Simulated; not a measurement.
Reactions of CH₆SSeSi (`S[SiH2]C[SeH]`).

Gas-phase electronic energies from the program, PBE0-D4/def2-TZVP geometries. CCSD(T)/CBS is the MP2 limit (def2-TZVPP, def2-QZVPP) plus CCSD(T) − MP2 in def2-TZVPP, frozen cores. This one scheme is used for every species, atoms too. Open shells (•) are unrestricted, without spin–orbit coupling. Spin–orbit coupling would lower the free atoms: a little for C, S, Si; clearly for Se. def2 core potentials past Kr. For Se, Te outer-core shells are correlated without core-valence functions, so the limit isn't a true one: a few kJ/mol of doubt a bond, and 10 to 20 or more in all where bonds break to atoms. Scalar relativity is left out up to krypton. Each species was taken in one conformer, which may not be the lowest.

**Question.** Order these by ΔE at CCSD(T)/CBS, lowest first. (Best estimate.)
A. `S[SiH2]C[SeH]` + CH₃SH → `CSC[SeH]` + `[SiH3]S`
B. `S[SiH2]C[SeH]` → C• + 6 H• + S• + Se• + Si•
C. `S[SiH2]C[SeH]` + H₂Te → `S[SiH2][TeH]` + `C[SeH]`
D. `S[SiH2]C[SeH]` + `O[SiH2][SiH3]` → `[SiH3][SiH2]O[SiH2]S` + `C[SeH]`

**Answer.** D (-119.2 kJ/mol), C (-62.7 kJ/mol), A (+39.6 kJ/mol), B (+3148.9 kJ/mol).

Largest T1 diagnostic: 0.012, for `[SiH3][SiH2]O[SiH2]S`.

Wall-clock times of runs on species here (3 to 13 atoms): PBE0-D4/def2-TZVPP single point (9 runs), 0.25 to 6 s each; PBE0-D4/def2-TZVP vibrational analysis (6 runs), 1.5 s to 1.9 min each. They ran on 2 to 4 threads of various AMD EPYC, Arm Neoverse and Intel Xeon processors (where recorded). Some hosts were shared with other jobs. The program was a development build.
